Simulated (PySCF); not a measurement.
# Computed properties of Al2(mu-Me)2(OH)4 (C₂H₁₀Al₂O₄), SMILES [OH][Al]([OH])[CH3].[OH][Al]([CH3])[OH] (of the two monomers; the molecule is their bridged dimer), neutral, multiplicity 1

Al2(mu-Me)2(OH)4 (C₂H₁₀Al₂O₄), SMILES [CH3][Al]([OH])[OH].[CH3][Al]([OH])[OH] (of the two monomers; the molecule is their bridged dimer), neutral, multiplicity 1. Geometry optimised at B3LYP-D3(BJ)/def2-SVP. The isomer is the one that the SMILES or the coordinates give; other isomers of the formula were not compared. The values are those of a single conformer. All values are computed for the isolated molecule unless a solvent is named; none is compared with measurement here.

**Structure.** The optimised structure has C2 symmetry. All 48 harmonic modes at B3LYP-D3(BJ)/def2-SVP (PySCF) are real, so it is a minimum.

**Vibrations.** The strongest infrared lines (harmonic, unscaled, degenerate partners summed) lie at 557 cm⁻¹ (357 km/mol, H 89 %, O 8 %), 612 cm⁻¹ (344 km/mol, H 49 %, Al 25 %, C 15 %, O 11 %), 291 cm⁻¹ (284 km/mol, H 82 %, O 15 %). The softest mode is at 57 cm⁻¹ and the zero-point energy is 79.9 kcal/mol.

**Electronic structure.** ωB97X/def2-SVP (PySCF) places the frontier levels at -10.47 and 2.64 eV, a gap of 13.11 eV, and gives a dipole moment of 0.54 D and a mean polarisability of 69.1 bohr³.

**Excitations.** TDA-B3LYP/def2-SVPD (PySCF) has S1 at 6.67 eV (186 nm, f = 0.098, bright); the most intense of the 6 singlets computed lies at 6.67 eV (f = 0.10). T1 (TDA) is at 6.45 eV, 0.22 eV under S1. No vertical singlet excitation falls in the visible range (under 3.1 eV).

**NMR.** GIAO shifts at HF/pcSseg-1 (PySCF) (non-relativistic, atoms alike by connectivity averaged): ¹³C at -7.5 ppm against TMS; ¹H from 0.6 to 1.4 ppm against TMS.
